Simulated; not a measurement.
Results of a calculation; reference values are marked as such.
These are the eigenvalues of the occupied orbitals of an atom or ion with whole-number occupations (eV). Code: a radial shooting solver on a logarithmic mesh with Libxc functionals. Model: Dirac Kohn-Sham, BLYP, spin-unpolarised, spherical densities, finite nucleus; Fermi nuclear charge, rms radius of each element as measured or else 0.836 A^(1/3) + 0.57 fm.

orbital  eigenvalue
1s1/2     -128372.9
2s1/2     -24375.39
2p1/2     -23570.85
2p3/2     -18830.65
3s1/2     -6239.820
3p1/2     -5865.911
3p3/2     -4761.564
3d3/2     -4166.392
3d5/2     -3947.842
4s1/2     -1631.642
4p1/2     -1459.504
4p3/2     -1165.410
4d3/2     -890.9651
4d5/2     -837.6733
4f5/2     -476.2490
4f7/2     -461.8614
5s1/2     -371.9410
5p1/2     -302.6581
5p3/2     -229.3947
5d3/2     -127.5299
5d5/2     -116.6172
6s1/2      -57.4601
6p1/2      -37.3048
6p3/2      -26.0179
5f5/2       -8.9578
5f7/2       -7.6578
6d3/2       -6.3834
6d5/2       -5.8688

Which element is it, and in what charge state? The configuration may be excited. Open shells, if any, are shared by 2j + 1.

Answer. Z = 96, curium, charge +1: Cm+ in [Rn] 5f8 6d1. The list shows which subshells hold electrons but not how many an open one holds; the 1s level, -4717.6 hartree, gives Z - s = 97.1 by -(Z - s)^2/2, which with screening and relativity narrows Z to a few neighbours, and the depths of the outer levels then fix element, charge and occupations together.

The run behind this took 0.25 s (wall time) on one thread (processor not recorded).
